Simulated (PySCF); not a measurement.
Several orderings of computed values.

Species are written as SMILES; each is one conformer at its optimised geometry, gas phase, non-relativistic unless stated. Electronic properties by PySCF.

Dipoles, sizes and rotational constants follow the conformer. The torsions of the flexible species, by atom-mapped SMILES:
- `[CH3:1][O:2][C:3](=[O:4])[c:5]1[cH:6][s:7][n:8][n:9]1`: C1–O2–C3–O4 0°, O2–C3–C5–C6 180°
- `[CH3:1][Si@H:2]([SiH3:3])[O:4][C:5](=[O:6])[SiH3:7]`: C1–Si2–O4–C5 132°, Si2–O4–C5–O6 0°
- `[CH3:1][c:2]1[cH:3][c:4]([C:5]([F:6])([F:7])[F:8])[s:9][n:10]1`: C3–C4–C5–F6 -143°
- `[CH3:1][P@@H:2](=[S:3])[c:4]1[cH:5][cH:6][s:7][cH:8]1`: C1–P2–C4–C5 60°

Question: Rank by dipole moment, highest first (wB97X-D/def2-SVPD at GFN2-xTB geometries).
A. `CC1=NSC(C(F)(F)F)=C1`
B. `c1ncnc(C)c1F`
C. `C[Si@H]([SiH3])OC(=O)[SiH3]`
D. `s1nnc(c1)C(OC)=O`

Answer: A (2.47 D), C (2.24 D), D (1.50 D), B (1.32 D).

Question: By how much do the two ends of that ranking differ?

Answer: By 1.15 D, between `Cc1cc(C(F)(F)F)sn1` and `Cc1ncncc1F`.

Question: Rank by lowest singlet excitation, highest first (TDDFT wB97X-D/def2-SVPD at GFN2-xTB geometries).
A. `Cc1cc(C(F)(F)F)sn1`
B. `C[Si@H]([SiH3])OC(=O)[SiH3]`
C. `Fc1cncnc1C`
D. `COC(=O)c1csnn1`

Answer: A (5.48 eV), B (5.09 eV), C (4.57 eV), D (4.09 eV).

Question: Give the two extremes of that set as wavelengths.

Answer: `COC(=O)c1csnn1`: 303 nm; `Cc1cc(C(F)(F)F)sn1`: 226 nm.

Question: Rank by HOMO–LUMO gap, lowest first (wB97X-D/def2-SVPD at GFN2-xTB geometries).
A. `Cc1ncncc1F`
B. `Cc1cc(C(F)(F)F)sn1`
C. `[SiH3]C(=O)O[Si@H](C)[SiH3]`
D. `COC(=O)c1csnn1`

Answer: D (9.26 eV), B (9.66 eV), A (9.85 eV), C (10.46 eV).

Question: Rank by lowest triplet excitation (Tamm–Dancoff), highest first (TDA wB97X-D/def2-SVPD at GFN2-xTB geometries).
A. `Cc1ncncc1F`
B. `n1c(C)cc(C(F)(F)F)s1`
C. `COC(=O)c1csnn1`
D. `C[Si@H]([SiH3])OC(=O)[SiH3]`

Answer: D (4.48 eV), A (4.10 eV), B (3.99 eV), C (3.42 eV).

Question: Give the two extremes of that set in kJ/mol.

Answer: `COC(=O)c1csnn1`: 330 kJ/mol; `C[Si@H]([SiH3])OC(=O)[SiH3]`: 432 kJ/mol.

Question: Rank by electronic spatial extent ⟨r²⟩ about the centre of nuclear charge, highest first (wB97X-D/def2-SVPD at GFN2-xTB geometries).
A. `Cc1cc(C(F)(F)F)sn1`
B. `C[Si@H]([SiH3])OC(=O)[SiH3]`
C. `COC(=O)c1csnn1`
D. `Fc1cncnc1C`

Answer: B (1723 bohr²), A (1676 bohr²), C (1526 bohr²), D (821 bohr²).

Question: Rank by smallest rotational constant, lowest first (GFN2-xTB).
A. `c1(C(=O)OC)csnn1`
B. `C1CN1`
C. `C[P@@H](=S)c1ccsc1`
D. `Cc1ncncc1F`

Answer: C (0.604 GHz), A (0.693 GHz), D (1.383 GHz), B (13.707 GHz).

Question: Give the two extremes of that set in cm⁻¹.

Answer: `C[P@@H](=S)c1ccsc1`: 0.0202 cm⁻¹; `C1CN1`: 0.4572 cm⁻¹.

Timing: 6 timed runs behind this (inputs of 8 to 17 atoms) took 2.8 to 67 s of wall time each (median 50 s), on one thread of Arm Neoverse V1 or Arm Neoverse V2 (where recorded). Some hosts were shared with other jobs.
